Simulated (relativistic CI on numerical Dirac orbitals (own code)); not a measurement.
Computed by Dirac-Coulomb-Breit CI, separate exchange-only KLI orbitals for each configuration, QED by a radiative potential, unscaled Slater integrals (own radial code, finite nucleus).

The strongest absorption lines from the ground level of an ion, among the configurations computed and to levels below about 5430 eV (vacuum wavelength in Å, gf): 2.4358 (0.27), 2.4484 (1.1), 2.4524 (0.27), 5.1720 (1.4), 5.2203 (1.2), 5.2350 (1.7), 15.249 (0.99), 15.380 (0.5).

(1) Which ion is it?
A. Rf⁸⁷⁺
B. Bk⁸⁰⁺
C. Rf⁸⁵⁺
D. Th⁷³⁺

Answers

(1) A. Rf⁸⁷⁺ has 17 electrons and the ground level 3s²3p⁵ ²P°3/2; the strongest line goes to 3s²3p⁴3d ²D5/2. The pattern of lines fixes the number of electrons, and along that sequence the line energies rise steadily with the charge (about as its square where n changes within one kind of shell, about linearly where n is kept but much faster in heavy ions where fine structure, which grows about as Z⁴, sets the gap, and irregularly where shells cross), which fixes Z. Configurations outside the model, such as inner-shell arrays, can give stronger lines. At this charge energies of transitions that change n are usually good to better than 1 %, and those within a shell (Δn = 0) to a few per cent.

LS names give the leading component of a level, which can be under half, so a name can repeat, a term be missing and a line seem to break the LS rules.

Cost: the run behind this took 2.1 s of wall time on one thread of Arm Neoverse N1. The host was shared with other jobs.
